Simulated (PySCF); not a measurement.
PySCF input (CCSD(T)/cc-pVDZ):

```python
from pyscf import gto, scf, mp, cc as ccmod

mol = gto.M(
    atom='''
    Si   -1.07247936    0.08671498    0.21192337
    P     1.12328073   -0.06802843   -0.33237524
    H    -1.81711390   -0.89255904   -0.61340246
    H    -1.53175281    1.45323290   -0.12913028
    H    -1.35648375   -0.17410058    1.64265359
    H     1.31288995   -1.29737137    0.35134168
    H     1.55796051    0.71721488    0.76723878
    ''',
    basis='cc-pvdz',
    charge=0,
    spin=0,
    verbose=4,
)

mf = scf.RHF(mol)
mf.conv_tol = 1e-10
mf.max_cycle = 100
mf.kernel()
mp2 = mp.MP2(mf, frozen=10).run()
cc = ccmod.CCSD(mf, frozen=10)
cc.max_cycle = 100
cc.kernel()
et = cc.ccsd_t()
print(f'E(CCSD(T)) = {cc.e_tot + et:.9f}')
```

Output:

```
PySCF version 2.14.0

[INPUT] verbose = 4
[INPUT] num. atoms = 7
[INPUT] num. electrons = 34
[INPUT] charge = 0
[INPUT] spin (= nelec alpha-beta = 2S) = 0
[INPUT] symmetry False subgroup None
[INPUT] Mole.unit = angstrom
[INPUT] Symbol           X                Y                Z      unit          X                Y                Z       unit  Magmom
[INPUT]  1 Si    -1.072479360000   0.086714980000   0.211923370000 AA   -2.026692264649   0.163867563097   0.400477128695 Bohr   0.0
[INPUT]  2 P      1.123280730000  -0.068028430000  -0.332375240000 AA    2.122692940702  -0.128555101384  -0.628098174187 Bohr   0.0
[INPUT]  3 H     -1.817113900000  -0.892559040000  -0.613402460000 AA   -3.433847608140  -1.686692135605  -1.159162653534 Bohr   0.0
[INPUT]  4 H     -1.531752810000   1.453232900000  -0.129130280000 AA   -2.894593301433   2.746212176207  -0.244020863588 Bohr   0.0
[INPUT]  5 H     -1.356483750000  -0.174100580000   1.642653590000 AA   -2.563382779923  -0.329002414328   3.104165402634 Bohr   0.0
[INPUT]  6 H      1.312889950000  -1.297371370000   0.351341680000 AA    2.481002437194  -2.451676571152   0.663939551345 Bohr   0.0
[INPUT]  7 H      1.557960510000   0.717214880000   0.767238780000 AA    2.944118676788   1.355339695663   1.449871166345 Bohr   0.0

nuclear repulsion = 90.0731715993336
number of shells = 25
number of NR pGTOs = 117
number of NR cGTOs = 61
basis = cc-pvdz
ecp = {}

******** <class 'pyscf.scf.hf.RHF'> ********
method = RHF
initial guess = minao
damping factor = 0
level_shift factor = 0
DIIS = <class 'pyscf.scf.diis.CDIIS'>
diis_start_cycle = 1
diis_space = 8
diis_damp = 0
SCF conv_tol = 1e-10
SCF conv_tol_grad = None
SCF max_cycles = 100
direct_scf = True
direct_scf_tol = 1e-13
Set gradient conv threshold to 1e-05
Initial guess from minao.
init E= -632.267180618504
  HOMO = -0.278999894695107  LUMO = 0.0896184400489433  gap/eV = 10.03062
cycle= 1 E= -632.545479404822  delta_E= -0.278  |g|= 0.219  |ddm|= 1.83
  HOMO = -0.372609102516182  LUMO = 0.124016724527821  gap/eV = 13.51388
cycle= 2 E= -632.57026040346  delta_E= -0.0248  |g|= 0.062  |ddm|= 0.264
  HOMO = -0.368249086578339  LUMO = 0.14305973029514  gap/eV = 13.91342
cycle= 3 E= -632.572589798489  delta_E= -0.00233  |g|= 0.0197  |ddm|= 0.0873
  HOMO = -0.369126528084356  LUMO = 0.14144832945002  gap/eV = 13.89345
cycle= 4 E= -632.572871087128  delta_E= -0.000281  |g|= 0.00363  |ddm|= 0.0365
  HOMO = -0.370105968756895  LUMO = 0.141196914405008  gap/eV = 13.91326
cycle= 5 E= -632.572883675008  delta_E= -1.26e-05  |g|= 0.000955  |ddm|= 0.00991
  HOMO = -0.370094736432751  LUMO = 0.141198586413379  gap/eV = 13.91300
cycle= 6 E= -632.572884627985  delta_E= -9.53e-07  |g|= 0.000205  |ddm|= 0.00306
  HOMO = -0.370139004163747  LUMO = 0.141203679354726  gap/eV = 13.91434
cycle= 7 E= -632.572884670555  delta_E= -4.26e-08  |g|= 4.12e-05  |ddm|= 0.00069
  HOMO = -0.370136929453158  LUMO = 0.141202050516608  gap/eV = 13.91424
cycle= 8 E= -632.572884672405  delta_E= -1.85e-09  |g|= 9.2e-06  |ddm|= 0.000136
  HOMO = -0.37013851996156  LUMO = 0.141201737419084  gap/eV = 13.91428
cycle= 9 E= -632.572884672494  delta_E= -8.88e-11  |g|= 1.71e-06  |ddm|= 3.14e-05
  HOMO = -0.3701380698932  LUMO = 0.141201928099381  gap/eV = 13.91427
Extra cycle  E= -632.572884672495  delta_E= -1.02e-12  |g|= 7.05e-07  |ddm|= 3.82e-06
converged SCF energy = -632.572884672495

******** <class 'pyscf.mp.mp2.RMP2'> ********
nocc = 7, nmo = 51
frozen orbitals 10
E(RMP2) = -632.806003622976  E_corr = -0.23311895048148
E(SCS-RMP2) = -632.818383278851  E_corr = -0.245498606356195
E_corr(same-spin) = -0.0395124625633628
E_corr(oppo-spin) = -0.193606487918117

******** <class 'pyscf.cc.ccsd.CCSD'> ********
CC2 = 0
CCSD nocc = 7, nmo = 51
frozen orbitals 10
max_cycle = 100
direct = 0
conv_tol = 1e-07
conv_tol_normt = 1e-05
diis_space = 6
diis_start_cycle = 0
diis_start_energy_diff = 1e+09
Init t2, MP2 energy = -632.806003617851  E_corr(MP2) -0.23311894535649
Init E_corr(CCSD) = -0.233118945356814
cycle = 1  E_corr(CCSD) = -0.267987848083252  dE = -0.0348689027  norm(t1,t2) = 0.051711
cycle = 2  E_corr(CCSD) = -0.276720884676667  dE = -0.00873303659  norm(t1,t2) = 0.017626
cycle = 3  E_corr(CCSD) = -0.280670803607245  dE = -0.00394991893  norm(t1,t2) = 0.00739895
cycle = 4  E_corr(CCSD) = -0.280710782330065  dE = -3.99787228e-05  norm(t1,t2) = 0.00146163
cycle = 5  E_corr(CCSD) = -0.280615545079675  dE = 9.52372504e-05  norm(t1,t2) = 0.00056487
cycle = 6  E_corr(CCSD) = -0.280620672242264  dE = -5.12716259e-06  norm(t1,t2) = 0.000158055
cycle = 7  E_corr(CCSD) = -0.28062299722694  dE = -2.32498468e-06  norm(t1,t2) = 4.45494e-05
cycle = 8  E_corr(CCSD) = -0.280622832415608  dE = 1.64811332e-07  norm(t1,t2) = 1.65388e-05
cycle = 9  E_corr(CCSD) = -0.28062274180315  dE = 9.06124579e-08  norm(t1,t2) = 5.65495e-06
CCSD converged
E(CCSD) = -632.8535074142978  E_corr = -0.2806227418031501
CCSD(T) correction = -0.00723789455198852
E(CCSD(T)) = -632.860745309
```
